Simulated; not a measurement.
PBE against CCSD(T) for SnH3. Each level is taken at its own relaxed geometries (where no basis is named, def2-TZVP with def2 ECPs; correlated levels with the program's default frozen cores; DFT functionals carry a dispersion term only where D3 is named).

The structure compared is the lowest at CCSD(T) among those that both levels reach and that pass the checks made (modes over 15 cm⁻¹, clear bonding, no singlet with degenerate open orbitals and, where defined, T1 under 0.022 for singlets or 0.03 for open shells and <S²> within 0.1 of the pure value). Its geometry at CCSD(T):

```xyz
4

Sn     0.3750     0.0702    -0.1622
H      0.5590    -0.4516     1.4507
H     -0.5266     1.5166    -0.2086
H     -0.4074    -1.1351    -1.0799
```
Charge 0, spin multiplicity 2.

```csv
quantity,PBE,r2SCAN,B3LYP (VWN5),PBE0,CCSD(T)
mean Sn–H bond of the doublet (Å),…,1.714,1.725,1.715,1.705
highest mode of the doublet (cm⁻¹),…,1900,1868,1912,1957
harmonic zero-point energy of the doublet (kcal/mol),…,10.98,10.86,11.06,11.28
```

Q: Estimate the withheld PBE values from the levels shown.

A: 
- mean Sn–H bond of the doublet (Å), PBE: 1.732
- highest mode of the doublet (cm⁻¹), PBE: 1830
- harmonic zero-point energy of the doublet (kcal/mol), PBE: 10.57

PBE − CCSD(T): mean Sn–H bond of the doublet (Å) +0.027; highest mode of the doublet (cm⁻¹) -128; harmonic zero-point energy of the doublet (kcal/mol) -0.71.

Open shells are unrestricted. CCSD(T) started from a stationary point reached with PBE0/def2-TZVP with def2 ECPs. Only some starts were tried; other isomers or loose complexes may lie lower. Multiplicity 4 is left out (loose pieces at CCSD(T)). Modes are matched by rank, not by symmetry. The multiplicity alone is fixed; the levels may sit in different spatial states. 

CCSD(T) is a level with limits of its own, so these are differences from it and not errors. Differences are taken before rounding.
Like structures have the same bonds, angles within 12° and torsions within 30°; open shells and d-metal species must also agree within 0.045 Å and 12 % in the top mode, and such a diatomic may not be both longer by over 0.015 Å and stiffer by over 3 % at one level, to screen out the grossest mismatches of electronic state.
Spin–orbit coupling is left out, which matters for heavy atoms.
CCSD(T): Frozen orbitals beyond the core potentials: 4.
Bonds are judged by distance (1.2 times the sum of covalent radii, 1.32 for bridging hydrogen, 1.5 where pieces are held stiffly; atoms across a flat four-ring of two O, N, S or halogen bridges, and doubly bridged s-block atoms, are not joined).
